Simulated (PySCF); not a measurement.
## Frontier orbitals and the lowest excitations

Species: C5H11NO.
Atom-mapped SMILES: `[CH3:1][N:2]1[CH2:3][CH2:4][O:5][CH2:6][CH2:7]1` (hydrogens: H8, H9, H10 on C1; H11, H12 on C3; H13, H14 on C4; H15, H16 on C6; H17, H18 on C7)

Cartesian coordinates in Å at the PBE0-D3(BJ)/def2-SVP level; atoms count from 1:
```xyz
18
C5H11NO angstrom
C      1.734    0.704    1.011
N      0.454    0.200    0.595
C      0.550   -1.052   -0.122
C     -0.837   -1.561   -0.471
O     -1.558   -0.613   -1.212
C     -1.675    0.594   -0.508
C     -0.313    1.166   -0.160
H      2.405    0.959    0.159
H      2.251   -0.044    1.632
H      1.604    1.614    1.618
H      1.067   -1.795    0.508
H      1.142   -0.944   -1.061
H     -1.377   -1.807    0.466
H     -0.772   -2.472   -1.083
H     -2.235    1.292   -1.149
H     -2.252    0.439    0.427
H     -0.441    2.081    0.443
H      0.207    1.460   -1.102
```

Method used: TDDFT CAM-B3LYP/def2-SVPD, vertical, gas phase, core orbitals frozen in the response (PySCF 2.14.0, density-fitted response routines).

Kohn–Sham orbitals with the atoms that hold most of them (Löwdin shares over 4%, at most four atoms; ? is withheld):

| orbital | ε (eV) | atoms |
| --- | --- | --- |
| LUMO+2 | 1.94 | H11 10%, H17 10%, C3 9%, C7 9% |
| LUMO+1 | 1.83 | C1 14%, O5 10%, C6 9%, C4 9% |
| LUMO | 1.42 | ? |
| HOMO | -7.72 | N2 55%, C1 8%, C3 8%, C7 8% |
| HOMO-1 | -8.89 | ? |
| HOMO-2 | -10.21 | O5 42%, C4 12%, C6 12%, C3 4% |
| HOMO-3 | -11.24 | N2 16%, C6 11%, C4 11%, C7 9% |

Task: Which atoms hold the HOMO-1, and with what shares?

Result: O5 (bonded to 2 C) 54%; C4 (bonded to C, O and 2 H) 8%; C6 (bonded to C, O and 2 H) 8%; C3 (bonded to C, N and 2 H) 7%. By element: oxygen 54%, carbon 22% or more.

Task: Give the leading atoms of the LUMO.

Result: C1 (bonded to N and 3 H) 17%; C3 (bonded to C, N and 2 H) 8%; C7 (bonded to C, N and 2 H) 8%; H11 (bonded to C) 8%. By element: carbon 34% or more, hydrogen 8% or more.

Task: The HOMO–LUMO gap is 9.13 eV. Where does the response calculation put the lowest singlet, and from which orbitals?

Result: S1 is at 6.24 eV (f = 0.020), 2.89 eV below the gap, made of HOMO→LUMO (89%). Without the coupling terms of the response equations the lowest excitation would equal the gap.

Task: Give energy, strength and leading configuration of S1 and S3, and follow the Löwdin shares of the leading atoms from the occupied to the empty orbital.

Result: 
- S1 (6.24 eV, f 0.020), HOMO→LUMO (89%): N2 55% → at most 8%, C1 8% → 17%, C3 8% → 8%
- S3 (6.95 eV, f 0.061), HOMO→LUMO+1 (85%): N2 55% → at most 10%, C1 8% → 14%, O5 at most 8% → 10%

One conformer stands for the species.

Timing: the TDDFT CAM-B3LYP/def2-SVPD run behind this (18 atoms in its input) needed 44 s (wall time) on one thread of Intel Xeon at 2.6 GHz, with a peak memory of 1.1 GiB. The host was shared with other jobs, which can slow a run.
